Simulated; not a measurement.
Question: All-electron atom: Bk+ in [Rn] 5f9 7s1. Method: scalar-relativistic Kohn-Sham, AM05, spin-polarised, spherical densities, finite nucleus; open shells are filled with parallel spins first (spin-orbit coupling, left out, can overturn this in heavy ions); Fermi nuclear charge, rms radius 5.82 fm (estimated from 0.836 A^(1/3) + 0.57 fm); computed with a radial shooting solver on a logarithmic mesh with Libxc functionals. Some entries of the table are withheld. Estimate them.

orbital,occ.,eigenvalue (hartree),<1/r> (bohr^-1)
1s up,1,-4849.978,135.2
1s down,1,-4849.978,135.2
2s up,1,-926.0012,31.91
2s down,1,-925.9998,31.91
2p up,3,-754.8675,25.85
2p down,3,-754.8662,25.85
3s up,1,-237.8990,11.70
3s down,1,-237.8776,11.70
3p up,3,-190.9720,10.02
3p down,3,-190.9495,10.02
3d up,5,-153.3989,9.235
3d down,5,-153.3807,9.235
4s up,1,-62.57430,5.127
4s down,1,-62.55870,5.127
4p up,3,-47.27016,4.446
4p down,3,-47.25587,4.446
4d up,5,-32.98344,4.015
4d down,5,-32.96760,4.015
4f up,7,-18.25322,3.677
4f down,7,-18.23071,3.677
5s up,1,-14.39689,2.356
5s down,1,-14.32841,2.360
5p up,3,-9.53678,2.013
5p down,3,-9.45102,2.018
5d up,5,-4.73440,1.683
5d down,5,-4.63340,1.688
6s up,1,(1),0.9993
6s down,1,(2),0.9913
6p up,3,-1.14429,0.7729
6p down,3,-1.07067,0.7626
5f up,7,(3),1.103
7s up,1,-0.35513,0.3490
7s down,0,-0.31234,0.3368
5f down,2,(4),1.086

Answer: 
(1) 6s up eigenvalue (hartree): -2.27761
(2) 6s down eigenvalue (hartree): -2.18087
(3) 5f up eigenvalue (hartree): -0.41116
(4) 5f down eigenvalue (hartree): -0.31148

The run behind this took 0.4 s (wall time) on one thread (processor not recorded).
